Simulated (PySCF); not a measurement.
# `C1C(C#N)=C(Br)OC1=O`, C₅H₂BrNO₂

Geometry (Å), atoms numbered from 1 in this order:
```xyz
11

N     1.7269    2.6016   -0.7725
C     1.1865    1.6356   -0.4750
C     0.4957    0.4712   -0.1200
C     1.0041   -0.6717    0.3807
Br    2.7597   -1.1273    0.7820
O     0.0695   -1.6258    0.6261
C    -1.1709   -1.1350    0.2838
O    -2.1649   -1.7716    0.4058
C    -0.9887    0.2792   -0.2371
H    -1.5620    0.9880    0.3652
H    -1.3506    0.3585   -1.2651
```

Computed, not measured: GIAO KT3/pcSseg-1 magnetisability, rotational g tensor and spin-rotation constants, non-relativistic, gas phase (PySCF). Geometry: GFN2-xTB.

The calculation is non-relativistic, which matters for the atoms heavier than Zn.

(1) Give the nuclear spin-rotation constants along the inertial axes (H = +C I·J) beside the isotropic shieldings.

## Answers

(1) Rotational constants 1.5009, 0.9162, 0.5709 GHz. A star marks the isotopologue with that one atom substituted, in its own axes.
| atom | isotope | Caa (kHz) | Cbb (kHz) | Ccc (kHz) | mean (kHz) | σ (ppm) |
| --- | --- | --- | --- | --- | --- | --- |
| N1 | 14N | 0.260 | 0.084 | 0.129 | 0.158 | -45.0 |
| Br5 | 79Br | 1.226 | 2.441 | 1.243 | 1.637 | 1891.9 |
| H10 | 1H | -0.120 | -0.070 | -0.013 | -0.068 | 28.3 |
| H11 | 1H | -0.121 | -0.070 | -0.013 | -0.068 | 28.3 |
| C2 | 13C* | 0.500 | 0.082 | 0.234 | 0.272 | 79.1 |
| C3 | 13C* | 0.489 | 0.257 | 0.093 | 0.280 | 93.3 |
| C4 | 13C* | 0.706 | 0.300 | 0.148 | 0.385 | 29.5 |
| O6 | 17O* | -0.532 | -0.338 | -0.109 | -0.326 | 25.5 |
| C7 | 13C* | 0.586 | 0.361 | 0.168 | 0.372 | 23.4 |
| O8 | 17O* | -0.959 | -0.429 | -0.045 | -0.478 | -87.5 |
| C9 | 13C* | 0.267 | 0.161 | 0.102 | 0.177 | 144.8 |

For the geometry as given, no vibrational averaging.

The PySCF run behind this (11 atoms in its input) took 42 s (wall time) on one thread of Arm Neoverse V1, with a peak memory of 0.73 GiB. The host was shared, so the time is rough.
